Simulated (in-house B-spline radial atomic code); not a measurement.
**Rf⁸⁺: [Xe] 4f14 5d10 5f10 6s2 6p5 7d1 (an excited or competing configuration)**

All numbers are computed (Dirac-Hartree-Fock, average of configuration; Fermi nucleus of rms radius 5.95324 fm) with a radial B-spline atomic code at the basis-set limit, not measured.

Screening seen three ways: the hydrogenic charge with the same mean radius, Z_r = [3n² - l(l+1)]/(2<r>), the one with the same energy, Z_e = n√(-2ε), and Slater's rules. Values are occupation-weighted means over j. An effective charge above Z reflects the relativistic contraction of the inner shells.

| shell | electrons | ε (eV) | <r> (bohr) | Z_r | Z_e | Slater |
| --- | --- | --- | --- | --- | --- | --- |
| 1s | 2 | -158210 | 0.01124 | 133.40 | 107.83 | 103.70 |
| 2s | 2 | -31369 | 0.04624 | 129.76 | 96.03 | 99.85 |
| 2p | 6 | -25578 | 0.04467 | 111.94 | 86.72 | 99.85 |
| 3s | 2 | -8422.1 | 0.1213 | 111.28 | 74.64 | 92.75 |
| 3p | 6 | -6813.6 | 0.1273 | 98.21 | 67.14 | 92.75 |
| 3d | 10 | -5344.5 | 0.1188 | 88.37 | 59.46 | 82.85 |
| 4s | 2 | -2450.2 | 0.2611 | 91.92 | 53.68 | 76.25 |
| 4p | 6 | -1912.3 | 0.2836 | 81.10 | 47.42 | 76.25 |
| 4d | 10 | -1363.2 | 0.2961 | 70.92 | 40.04 | 64.85 |
| 4f | 14 | -871.24 | 0.2849 | 63.17 | 32.01 | 53.45 |
| 5s | 2 | -705.59 | 0.5278 | 71.05 | 36.01 | 46.35 |
| 5p | 6 | -525.27 | 0.5936 | 61.49 | 31.07 | 46.35 |
| 5d | 10 | -329.78 | 0.681 | 50.66 | 24.62 | 32.85 |
| 6s | 2 | -213.57 | 1.083 | 49.84 | 23.77 | 18.10 |
| 5f | 10 | -159.39 | 0.8393 | 37.53 | 17.11 | 22.85 |
| 6p | 5 | -159.38 | 1.263 | 41.95 | 20.54 | 18.10 |
| 7d | 1 | -56.155 | 3.053 | 23.09 | 14.22 | 9.00 |

The least bound orbital is 7d5/2 at -55.7 eV, and it is also the most diffuse (<r> = 3.08 bohr).

Spin-orbit splittings of the orbital energies (j = l + 1/2 above j = l - 1/2 when positive): 2p 7197 eV, 3p 1724 eV, 3d 318.2 eV, 4p 481.7 eV, 4d 83.78 eV, 4f 23.5 eV, 5p 129.1 eV, 5d 19.64 eV, 5f 3.539 eV, 6p 29.5 eV, 7d 1.135 eV.

For the 1s electron the small component carries 17.1 % of the norm, the zero-frequency Breit interaction raises the level by 794.1 eV, self-energy by 590.1 eV, and vacuum polarisation lowers it by 179.7 eV.

Timing: the calculation behind this took 1.9 s of wall time on one thread (processor not recorded).
